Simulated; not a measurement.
The numbers below are computed, except where a source is named.
At2+, configuration [Hg] 6p3.

Code: a radial shooting solver on a logarithmic mesh with Libxc functionals. Model: scalar-relativistic Kohn-Sham, r2SCAN, spin-polarised, spherical densities, finite nucleus; open shells are filled with parallel spins first (spin-orbit coupling, left out, can overturn this in heavy ions); meta-GGA in the generalised Kohn-Sham scheme; Fermi nuclear charge, rms radius 5.5391 fm.

Energy parts (Ry):
| part | energy |
|---|---|
| total | -45723.3334 |
| kinetic | 52203.5620 |
| electron-nucleus | -114424.3741 |
| Hartree | 17319.8276 |
| exchange-correlation | -822.3490 |

Orbitals (lengths in bohr, moments of r in powers of bohr; r(90%) holds 90 % of the orbital's charge):
| orbital | occ. | eigenvalue (Ry) | r(90%) | <1/r> | <r^4> |
|---|---|---|---|---|---|
| 1s up | 1 | -7055.228 | 0.0281 | 107.2 | 2.957e-07 |
| 1s down | 1 | -7055.220 | 0.0281 | 107.2 | 2.957e-07 |
| 2s up | 1 | -1282.598 | 0.100 | 25.23 | 0.00004199 |
| 2s down | 1 | -1282.597 | 0.100 | 25.23 | 0.00004199 |
| 2p up | 3 | -1091.192 | 0.0961 | 21.86 | 0.00003574 |
| 2p down | 3 | -1091.188 | 0.0961 | 21.86 | 0.00003574 |
| 3s up | 1 | -314.9473 | 0.243 | 9.353 | 0.001493 |
| 3s down | 1 | -314.9449 | 0.243 | 9.353 | 0.001493 |
| 3p up | 3 | -260.4219 | 0.252 | 8.382 | 0.001697 |
| 3p down | 3 | -260.4185 | 0.252 | 8.381 | 0.001697 |
| 3d up | 5 | -207.1541 | 0.237 | 7.832 | 0.001307 |
| 3d down | 5 | -207.1506 | 0.237 | 7.832 | 0.001307 |
| 4s up | 1 | -75.81565 | 0.520 | 4.038 | 0.03176 |
| 4s down | 1 | -75.80885 | 0.520 | 4.038 | 0.03176 |
| 4p up | 3 | -57.88605 | 0.561 | 3.615 | 0.04292 |
| 4p down | 3 | -57.87920 | 0.561 | 3.615 | 0.04290 |
| 4d up | 5 | -37.79535 | 0.603 | 3.256 | 0.05650 |
| 4d down | 5 | -37.78747 | 0.603 | 3.256 | 0.05646 |
| 4f up | 7 | -15.85714 | 0.657 | 2.881 | 0.08112 |
| 4f down | 7 | -15.84810 | 0.657 | 2.882 | 0.08104 |
| 5s up | 1 | -15.35821 | 1.12 | 1.734 | 0.6972 |
| 5s down | 1 | -15.33730 | 1.12 | 1.732 | 0.6990 |
| 5p up | 3 | -10.19185 | 1.28 | 1.495 | 1.196 |
| 5p down | 3 | -10.17846 | 1.28 | 1.494 | 1.189 |
| 5d up | 5 | -4.38819 | 1.67 | 1.170 | 3.405 |
| 5d down | 5 | -4.35902 | 1.64 | 1.179 | 3.177 |
| 6s up | 1 | -2.86085 | 2.74 | 0.6745 | 24.18 |
| 6s down | 1 | -2.63986 | 2.67 | 0.6971 | 22.16 |
| 6p up | 3 | -1.80234 | 3.36 | 0.5413 | 54.77 |
| 6p down | 0 | -1.52930 | 3.33 | 0.5516 | 53.21 |
| 7s up | 0 | -0.75200 | 6.24 | 0.3019 | 649.5 |
| 6d up | 0 | -0.72452 | 5.16 | 0.3673 | 301.1 |

The highest occupied level is 6p up at -24.522 eV. The electron density at the nucleus is 3.805e+06 e/bohr^3 (large components only).

Time and hardware: the run behind this took 0.37 s (wall time) on one thread (processor not recorded).
